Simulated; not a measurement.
Consider the ligand exchange at a B–C bond: `BC[SiH2]CC` + acetic acid → `BOC(C)=O` + `CC[SiH2]C`.

Isolated molecules relaxed with PBE0-D4/def2-TZVP; ΔE leaves out vibrations. CBS: MP2 limit from def2 TZ/QZ plus the TZ coupled-cluster correction, frozen cores. DFT in def2-TZVPP. Each species was taken in one conformer, which may not be the lowest.

`BC[SiH2]CC`:

Z-matrix (Å, degrees):
```
C
Si 1 1.903
B 1 1.528 2 106.5
H 1 1.094 2 104.3 3 -122.4
H 1 1.094 2 103.7 3 122.0
C 2 1.875 1 112.1 3 58.2
H 2 1.491 1 106.9 3 178.6
H 2 1.489 1 109.6 3 -64.5
H 3 1.199 1 120.8 2 87.2
H 3 1.200 1 120.8 2 -88.3
C 6 1.526 2 113.8 1 53.7
H 6 1.096 2 107.6 1 176.4
H 6 1.096 2 108.5 1 -69.4
H 11 1.093 6 111.3 2 -62.3
H 11 1.093 6 111.5 2 177.9
H 11 1.093 6 111.5 2 57.8
```

`CC(=O)O`:

```xyz
8

C    -0.318    0.729    0.538
C     0.207   -0.204   -0.506
O     0.522    0.096   -1.624
O     0.295   -1.466   -0.045
H    -1.306    0.398    0.865
H     0.336    0.711    1.412
H    -0.376    1.735    0.133
H     0.640   -2.000   -0.774
```

`BOC(C)=O`:

```xyz
10

B    -1.920   -0.604   -0.102
O    -0.691   -0.196   -0.532
C     0.193    0.471    0.288
C     1.601    0.239   -0.146
O    -0.166    1.162    1.188
H    -2.631   -1.063   -0.944
H    -2.213   -0.528    1.051
H     1.822   -0.831   -0.127
H     2.284    0.779    0.504
H     1.720    0.571   -1.180
```

`CC[SiH2]C`:

Z-matrix (Å, degrees):
```
C
C 1 1.526
H 1 1.093 2 111.5
H 1 1.093 2 111.7 3 120.0
H 1 1.093 2 111.4 3 -119.8
Si 2 1.878 1 113.9 3 61.2
H 2 1.096 1 110.3 3 -60.8
H 2 1.096 1 110.3 3 -177.4
C 6 1.873 2 111.8 1 -60.0
H 6 1.493 2 109.1 1 61.0
H 6 1.492 2 109.4 1 178.5
H 9 1.093 6 110.9 2 -59.4
H 9 1.092 6 110.9 2 -179.3
H 9 1.093 6 111.2 2 60.8
```

```csv
species,ωB97M-V energy (Eh)
`BC[SiH2]CC`,-435.21557
`CC(=O)O`,-229.10750
`BOC(C)=O`,-254.56606
`CC[SiH2]C`,-409.78934
```

Problem. Work out ΔE.

Solution. ΔE = (-254.56606) + (-409.78934) − (-435.21557) − (-229.10750) = -0.03233 Eh = -84.9 kJ/mol. CCSD(T)/CBS gives -86.7 kJ/mol.

Largest T1 diagnostic among the species: 0.015.

The D4 term adds +3.9 kJ/mol with B3LYP and +2.2 kJ/mol with PBE0; it sums over pairs of atoms, weighted by their polarisabilities, and B3LYP, whose exchange is more repulsive, gets the larger term. In def2-TZVPP, CCSD(T) changes the Hartree–Fock value by +13.7 kJ/mol (the triples alone add +1.3 kJ/mol) and MP2 changes it by +16.0 kJ/mol.

B3LYP here is the variant with VWN-RPA as its local correlation; programs differ in this.

Wall times of runs on species here (8 to 16 atoms): PBE0-D4/def2-TZVPP single point (4 runs), 1.1 to 4.9 s each; B97M-V/def2-TZVPP single point (3 runs), 3.1 to 7.5 s each; wB97M-V/def2-TZVPP single point (4 runs), 3.6 to 19 s each; PBE0-D4/def2-TZVP relaxation (4 runs), 13 to 67 s each; CCSD(T)/def2-TZVPP single point (4 runs), 15 s to 21 min each; PBE0-D4/def2-TZVP vibrational analysis (3 runs), 43 s to 1.9 min each. They ran on 2 to 4 threads of Arm Neoverse V1 or Intel Xeon Platinum 8488C (where recorded). Some hosts were shared, so the times are rough. The program was a development build.
